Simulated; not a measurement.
Results of a calculation; reference values are marked as such.
Species: Ge19+. Configuration: [Ne] 3s2 3p1. Level of theory: Dirac Kohn-Sham, relativistic LDA (MacDonald-Vosko exchange, VWN5 correlation), spin-unpolarised, spherical densities, finite nucleus; open shells fill j = l - 1/2 first; Fermi nuclear charge, rms radius 4.0742 fm (a radial shooting solver on a logarithmic mesh with Libxc functionals).

Radial electron density D(r) = 4 pi r^2 rho(r):

| r (bohr) | D(r) (e/bohr) |
|---|---|
| 0.0022 | 1.400 |
| 0.002442 | 1.687 |
| 0.002731 | 2.060 |
| 0.003055 | 2.508 |
| 0.003417 | 3.047 |
| 0.003821 | 3.692 |
| 0.004274 | 4.460 |
| 0.004743 | 5.298 |
| 0.005305 | 6.355 |
| 0.005934 | 7.591 |
| 0.006637 | 9.024 |
| 0.007423 | 10.67 |
| 0.008303 | 12.54 |
| 0.009213 | 14.49 |
| 0.01031 | 16.80 |
| 0.01153 | 19.33 |
| 0.01289 | 22.04 |
| 0.01442 | 24.87 |
| 0.01613 | 27.75 |
| 0.01804 | 30.58 |
| 0.02002 | 33.06 |
| 0.02239 | 35.44 |
| 0.02504 | 37.37 |
| 0.02801 | 38.71 |
| 0.03133 | 39.35 |
| 0.03505 | 39.24 |
| 0.03889 | 38.47 |
| 0.04349 | 37.05 |
| 0.04865 | 35.21 |
| 0.05441 | 33.30 |
| 0.06086 | 31.69 |
| 0.06808 | 30.80 |
| 0.07554 | 30.88 |
| 0.08449 | 32.12 |
| 0.0945 | 34.44 |
| 0.1057 | 37.49 |
| 0.1182 | 40.61 |
| 0.1322 | 42.98 |
| 0.1467 | 43.82 |
| 0.1641 | 42.70 |
| 0.1836 | 39.29 |
| 0.2053 | 33.94 |
| 0.2297 | 27.46 |
| 0.2569 | 20.95 |
| 0.2873 | 15.45 |
| 0.3188 | 11.85 |
| 0.3566 | 9.673 |
| 0.3989 | 8.818 |
| 0.4461 | 8.500 |
| 0.499 | 7.988 |
| 0.5582 | 6.902 |
| 0.6193 | 5.430 |
| 0.6927 | 3.682 |
| 0.7748 | 2.151 |
| 0.8667 | 1.067 |
| 0.9694 | 0.4435 |
| 1.084 | 0.1517 |
| 1.203 | 0.04629 |
| 1.346 | 0.01028 |
| 1.505 | 0.001764 |
| 1.684 | 0.0002274 |

D(r) has 2 maxima, at r = 0.0326, 0.147 bohr, and minima at 0.0709 bohr, inside which lie 2.11 electrons.

Cost: the calculation behind this took 0.05 s (wall time) on one thread (processor not recorded).
